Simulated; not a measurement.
One change: `CC(C)[O][GaH][Cl]` becomes `CC(C)[O][Al]([CH3])[F]`.

PBE0-D4/def2-TZVP geometries, multiplicity 1. Each molecule was computed in one conformer, which needn't be the lowest.

Scalar relativity is left out up to krypton.

```
                                          property  `CC(C)[O][GaH][Cl]`
              HOMO–LUMO gap (PBE0/def2-TZVPP) / eV                 7.09
size of the dipole moment (ωB97M-V/def2-TZVPP) / D                 0.91
    size of the dipole moment (PBE/def2-TZVPP) / D                 1.03
                 HOMO energy (PBE/def2-TZVPP) / eV                -6.70
             HOMO–LUMO gap (B3LYP/def2-TZVPP) / eV                 6.60
             LUMO energy (ωB97M-V/def2-TZVPP) / eV                 0.65
```

Problem. Give the same properties after the change, and the shifts. (An estimate is asked.)

Solution. Computed: 
| property | `CC(C)[O][Al]([CH3])[F]` | shift |
| --- | --- | --- |
| HOMO–LUMO gap (PBE0/def2-TZVPP) / eV | 7.96 | 0.87 |
| size of the dipole moment (ωB97M-V/def2-TZVPP) / D | 1.01 | 0.10 |
| size of the dipole moment (PBE/def2-TZVPP) / D | 1.03 | 0.00 |
| HOMO energy (PBE/def2-TZVPP) / eV | -6.60 | 0.10 |
| HOMO–LUMO gap (B3LYP/def2-TZVPP) / eV | 7.44 | 0.84 |
| LUMO energy (ωB97M-V/def2-TZVPP) / eV | 1.31 | 0.66 |

With PBE0 the HOMO rises by 0.06 eV and the LUMO rises by 0.93 eV, so the gap widens by about 0.87 eV. PBE moves the HOMO by 0.10 eV and ωB97M-V by -0.05 eV. Dipoles are sizes alone; their direction can turn.

B3LYP here is the variant with VWN-RPA as its local correlation; programs differ in this.

Positive LUMOs are unbound, so they and the gaps depend on the basis.

Wall times of runs on species here (14 to 17 atoms): wB97M-V/def2-TZVPP single point (2 runs), 12 to 22 s each; PBE0-D4/def2-TZVP relaxation (2 runs), 43 s to 2.1 min each. They ran on one NVIDIA H100 GPU, with 2 to 3 threads of AMD EPYC 7R13 (where recorded). Some hosts and some GPUs were shared, so the times are rough. The program was a development build.
